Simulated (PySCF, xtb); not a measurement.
Al2(mu-F)2(Cl)4 (Al2Cl4F2), SMILES [F][Al]([Cl])[Cl].[Cl][Al]([Cl])[F] (of the two monomers; the molecule is their bridged dimer), neutral, multiplicity 1.

GFN2-xTB in xtb 6.7.1 at its own geometry gives an orbital gap of 6.44 eV and a dipole moment of 0.00 D.

Geometry: B3LYP-D3(BJ)/def2-SVP. The isomer is the one that the SMILES or the coordinates give; other isomers of the formula were not compared.

What does HF/def2-TZVP in PySCF give? (The exact figures need the calculation; the answer reports its results.)

gap 15.21 eV (levels -12.96 and 2.24 eV), dipole 0.00 D.
